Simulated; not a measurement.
Ideal-gas functions of B₂H₅NSi, SMILES `NB1B[SiH2]1` at 500 K and 1 bar, from a frequency run at PBE0-D4/def2-TZVP.

Molar mass 68.76 g/mol, point group C1 (symmetry number 1), electronic degeneracy 1, moments of inertia 34.066, 150.319, 181.332 u Å². Harmonic wavenumbers (cm⁻¹, unscaled): 81, 167, 319, 387, 443, 485, 534, 560, 684, 719, 823, 902, 915, 978, 1530, 1646, 2184, 2215, 2692, 3601, 3690.

Use S(trans) = R[1.5 ln M + 2.5 ln T − 1.1517]; rotational temperatures θ = 24.2544 K / I; S(rot) = R[ln(√π/σ · √(T³/θAθBθC)) + 1.5]; for each mode x = 1.438777 ν̃/T, S = R[x/(eˣ − 1) − ln(1 − e⁻ˣ)] and H = RT x/(eˣ − 1); 1 cm⁻¹ = 0.0119627 kJ/mol; R = 8.31446 J/(mol·K).

By hand: the entropy, in J/(mol·K).

Translation 172.4. Rotation: θ = 0.712, 0.1614, 0.1338 K, giving 112.1. Vibration, mode by mode: 20.44, 14.49, 9.31, 7.84, 6.84, 6.19, 5.52, 5.19, 3.91, 3.61, 2.85, 2.38, 2.32, 2.01, 0.56, 0.42, 0.11, 0.10, 0.03, 0.00, 0.00, in all 94.1. Electronic 0.0. Sum 378.6 J/(mol·K).

By hand: H − E and G − E in kJ/mol, counted from the electronic energy.

Zero-point energy ½ × 25555 × 0.0119627 = 152.9; thermal vibration 25.7; translation, rotation and pV give 4 RT = 16.6. H − E = 195.2 kJ/mol, and G − E = 195.2 − 500 × 378.6/1000 = 5.9 kJ/mol.

Vibration gives 25 % of the entropy, 20.4 J/(mol·K) of it from the mode under 150 cm⁻¹: soft modes count most, and the harmonic formula is weakest for them. The sum counts one conformer and one mirror image; others add a mixing term.

Wall times of runs on this molecule (9 atoms): PBE0-D4/def2-TZVP relaxation, 30 s; PBE0-D4/def2-TZVP vibrational analysis, 89 s. They ran on 2 threads of Arm Neoverse V2. The hosts were shared, and the program was a development build.
